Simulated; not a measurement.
Consider the redistribution: `F[BH][GaH][F]` + `C#C[Se]C` → `C[Se][GaH][F]` + `C#CBF`.

Gas-phase electronic energies from the program, PBE0-D4/def2-TZVP geometries. CBS: MP2 limit from def2 TZ/QZ plus the TZ coupled-cluster correction, frozen cores. DFT in def2-TZVPP. B3LYP here is the variant with VWN-RPA as its local correlation; programs differ in this. HSE06 is defined as in plane-wave codes. For Ga, Se outer-core shells are correlated without core-valence functions, which leaves a few kJ/mol of doubt a bond. Scalar relativity is left out up to krypton. One conformer a species, not always the lowest.

| level | ΔE (kJ/mol) | difference from CCSD(T)/CBS |
| --- | --- | --- |
| PBE-D4 | -202.9 | 11.3 |
| B97M-V | -215.0 | -0.8 |
| CAM-B3LYP-D4 | -211.0 | 3.2 |
| B2PLYP | -213.2 | 1.0 |
| BLYP | -204.3 | 9.9 |
| B3LYP | -210.3 | 3.9 |
| HSE06 | -209.1 | 5.1 |
| CCSD(T)/def2-SVP | -223.5 | -9.3 |
| MP2/def2-TZVPP | -213.7 | 0.5 |
| CCSD(T)/def2-TZVPP | -210.7 | 3.5 |
| CCSD(T)/CBS | -214.2 | 0 |

Largest T1 diagnostic among the species: 0.015.

From BLYP to BHLYP (50 % exact exchange), in def2-TZVPP and without D4, ΔE moves by −14.4 kJ/mol. Leaving LDA and LC-ωPBE aside and taking each functional with its dispersion term where it has one, the values, not all of them listed here, spread over 21.8 kJ/mol, from BHLYP-D4 to revPBE-D4. LDA lies −5.8 kJ/mol from PBE without D4.

CCSD(T)/CBS has its own doubt, a few kJ/mol and more with outer-core shells, so smaller differences from it don't rank the levels.

Wall times of runs on species here (6 to 8 atoms): revPBE-D4/def2-TZVPP single point (4 runs), 1.1 to 2.4 s each; BHLYP-D4/def2-TZVPP single point (4 runs), 1.3 to 3.7 s each; CCSD(T)/def2-SVP single point (4 runs), 1.1 to 9.5 s each; PBE0-D4/def2-TZVP vibrational analysis (4 runs), 37 s to 2.3 min each. They ran on 2 to 4 threads of Arm Neoverse V1 (where recorded). Some hosts were shared, and the program was a development build.
